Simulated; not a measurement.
Reaction (redistribution): `O=C[SiH](Cl)O[SiH3]` + `CBF` → `F[SiH](Cl)O[SiH3]` + `CBC=O`

Calculated with an electronic-structure code (gas phase, PBE0-D4/def2-TZVP geometries, no zero-point term in ΔE). CCSD(T)/CBS adds triple-zeta CCSD(T) − MP2 to the extrapolated MP2 energy (def2 sets, frozen cores). This one scheme is used for every species. Functionals use def2-TZVPP. Each species was taken in one conformer, which may not be the lowest.

`O=C[SiH](Cl)O[SiH3]`:

Cartesian coordinates in Å:
```
O 0.435 -1.896 -0.512
C 0.643 -1.100 -1.395
Si 0.446 0.771 -1.018
Cl -1.073 1.424 -2.228
O 0.079 0.908 0.542
Si -0.621 0.104 1.806
H 0.919 -1.461 -2.412
H 1.652 1.563 -1.339
H -1.088 1.142 2.757
H -1.777 -0.695 1.334
H 0.384 -0.760 2.465
```

`CBF`:

Z-matrix (Å, degrees):
```
C
B 1 1.553
H 1 1.096 2 109.6
H 1 1.091 2 114.0 3 122.5
H 1 1.096 2 109.7 3 -114.9
F 2 1.327 1 120.6 3 -122.2
H 2 1.202 1 123.5 3 57.8
```

`F[SiH](Cl)O[SiH3]`:

Z-matrix (Å, degrees):
```
Si
Cl 1 2.036
O 1 1.603 2 110.5
F 1 1.584 2 107.3 3 -119.4
H 1 1.466 2 110.1 3 122.5
Si 3 1.647 1 149.6 2 -34.0
H 6 1.483 3 109.5 1 -72.4
H 6 1.483 3 109.5 1 48.2
H 6 1.481 3 107.4 1 168.0
```

`CBC=O`:

Cartesian coordinates in Å:
```
C -0.890 -0.465 0.701
B -0.097 0.573 -0.134
C 1.261 0.205 -0.838
O 2.267 0.314 -0.166
H -1.670 -0.845 0.021
H -0.308 -1.328 1.027
H -1.424 -0.030 1.547
H -0.482 1.702 -0.258
H 1.344 -0.126 -1.901
```

Is it downhill or uphill in electronic energy at CCSD(T)/CBS, and by how much? (An estimate is asked.)

Computed: Downhill: ΔE = -0.17 eV.

What do these levels give: LDA (SPW92), PBE0-D4, BHLYP-D4, ωB97X-V, PBE, BLYP, r2SCANh, BHLYP, CAM-B3LYP, MP2/def2-TZVPP, HF/CBS(def2), MP2/CBS(def2)? (Estimate.)

The calculation gave: LDA (SPW92) -0.07, PBE0-D4 -0.11, BHLYP-D4 -0.16, ωB97X-V -0.13, PBE -0.11, BLYP -0.15, r2SCANh -0.18, BHLYP -0.20, CAM-B3LYP -0.17, MP2/def2-TZVPP -0.15, HF/CBS(def2) -0.28, MP2/CBS(def2) -0.19 eV.

Largest T1 diagnostic among the species: 0.016.

Leaving LDA and LC-ωPBE aside and taking each functional with its dispersion term where it has one, the values, not all of them listed here, spread over 0.10 eV, from B97M-V to revPBE-D4. LDA lies +0.04 eV from PBE without D4. The D4 term adds +0.05 eV with B3LYP and +0.03 eV with PBE0; it sums over pairs of atoms, weighted by their polarisabilities, and B3LYP, whose exchange is more repulsive, gets the larger term. In def2-TZVPP, CCSD(T) changes the Hartree–Fock value by +0.12 eV (the triples alone add +0.03 eV) and MP2 changes it by +0.10 eV.

B3LYP here is the variant with VWN-RPA as its local correlation; programs differ in this.

Wall times of runs on species here (7 to 11 atoms): revPBE-D4/def2-TZVPP single point (4 runs), 1.1 to 5 s each; PBE-D4/def2-TZVPP single point (4 runs), 2.2 to 5.5 s each; BHLYP-D4/def2-TZVPP single point (4 runs), 1.3 to 7.5 s each; B97M-V/def2-TZVPP single point (4 runs), 4.8 to 18 s each; PBE0-D4/def2-TZVP relaxation (4 runs), 18 s to 2.2 min each; PBE0-D4/def2-TZVP vibrational analysis (4 runs), 48 s to 5.1 min each. They ran on 2 to 4 threads of various AMD EPYC and Arm Neoverse processors. The hosts were shared, and the program was a development build.
